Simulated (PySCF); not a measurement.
Ligand exchange on a metal centre used in film growth or etching (W OH-CH3). All species are isolated molecules in the gas phase. One relaxed conformer stands for each flexible species; it need not be the lowest.

Computed with B3LYP-D3(BJ)/def2-TZVP // BP86-D3(BJ)/def2-SVP run with PySCF. All candidates: neutral, multiplicity 1. B3LYP has the VWN-RPA correlation part, as in Gaussian. 

```json
{
 "HOMO–LUMO gap": "4.60 eV",
 "HOMO": "-6.84 eV",
 "LUMO": "-2.24 eV"
}
```

Problem. Identify which member has these values.
A) [W(OH)4(CH3)2]
B) [W(CH3)6]
C) [W(OH)5(CH3)]
D) [W(OH)3(CH3)3]

Solution. B, [W(CH3)6]. The others give [W(OH)5(CH3)]: 5.10 eV, -7.80 eV, -2.70 eV; [W(OH)3(CH3)3]: 5.29 eV, -7.37 eV, -2.08 eV; [W(OH)4(CH3)2]: 4.99 eV, -7.40 eV, -2.40 eV
